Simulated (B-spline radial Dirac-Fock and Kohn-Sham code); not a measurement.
Compton profile of U⁸²⁺

System: U⁸²⁺, [He] 2s2 2p6.

Model: the impulse approximation on Dirac-Fock orbitals of the configuration average with a finite nucleus. Program: a radial B-spline solver. pz is in atomic units of momentum; subshell profiles are per electron, for a selection of subshells; open shells are spread over both j values by their weights.

```csv
pz,J total,J 1s1/2,J 2p1/2,J 2p3/2
0,0.1517,0.00742,0.0126,0.0149
1.5,0.1513,0.00742,0.0126,0.0149
2.1,0.1510,0.00741,0.0126,0.0149
2.9,0.1504,0.00740,0.0126,0.0149
4.1,0.1491,0.00739,0.0126,0.0149
5.7,0.1467,0.00736,0.0126,0.0148
8,0.1421,0.00729,0.0125,0.0147
11,0.1340,0.00718,0.0123,0.0144
16,0.1166,0.00693,0.0117,0.0134
22,0.09283,0.00653,0.0104,0.0112
31,0.06074,0.00580,0.00763,0.00726
43,0.03314,0.00473,0.00431,0.00338
60,0.01546,0.00333,0.00171,0.00102
```

J(0) = 0.1517. The 2p3/2 subshell gives the largest part, 39 %.

Mean momentum ⟨p⟩ by subshell (a.u.): 1s1/2 111, 2s1/2 40.3, 2p1/2 52.0, 2p3/2 42.1.

Values without a named source are computed, but for edge energies of neutral atoms, which are taken from tables.
